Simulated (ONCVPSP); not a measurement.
## Building the ONCV potential for Es (PBE, fully relativistic).

einsteinium (Es), optimised norm-conserving Vanderbilt (ONCV), made with ONCVPSP 4.0.1 (PBE, fully relativistic). Core [Xe] 4f14 5d10, reference 5f11 6s2 6p6 7s1.5 7p0.5. Waves: 6s+7s: rc 2.10 bohr, ncon 5, nbas 8, qcut 7 1/bohr, 2 projectors; 6p+7p: rc 2.15 bohr, ncon 4, nbas 8, qcut 5.7 1/bohr, 3 projectors, debl 0.5 Ha; d scattering state at 0.22 Ha: rc 2.15 bohr, ncon 4, nbas 7, qcut 4.7 1/bohr, 3 projectors, debl 2.3 Ha; 5f: rc 1.40 bohr, ncon 5, nbas 10, qcut 13.7 1/bohr, 2 projectors, debl 1.2 Ha. Local part: polynomial inside 0.95 bohr (lpopt 4, dvloc0 0 Ha). Core correction: Teter function, fcfact 5.25, rcfact 1.7.

Open shells are filled in proportion to 2j + 1.

In the d channel the program set the typed energies aside and used 0.050, 2.350, 4.650 Ha (j = l + 1/2; the other j can differ).

(1) Estimate the cutoffs (Ha) at which the residual kinetic energy of the hardest occupied pseudo-wave falls to 1 and 0.1 mHa per electron.

(2) What does a ghost test show?

(3) Which valence shell sets the plane-wave cutoff?

(4) Tests: 5f11 6s2 6p6 7s2 7p0; 5f11 6s2 6p6 7s1 7p0; 5f11 6s2 6p6 7s0 7p0; 5f11 6s2 6p6 7s1 7p1. Which has the largest error in its energy relative to the reference configuration, and how large is it?

Answers

(1) 68 Ha and 77 Ha.

(2) Ghosts flagged at negative energy: s at -222.1 eV; GHOST(+) flagged for p3/2 at 67.8 eV, p1/2 at 146.8 eV, d5/2 at 188.9 eV, d3/2 at 219.8 eV. A true bound ghost makes a file unfit for plane-wave use.

(3) 5f: 68 Ha for 1 mHa per electron, against 18 Ha for 6s.

(4) 5f11 6s2 6p6 7s0 7p0, with -5.8 meV (all-electron minus pseudo) on +17.59 eV.

Timing: the ONCVPSP run behind this took 17 s on one thread (processor not recorded).
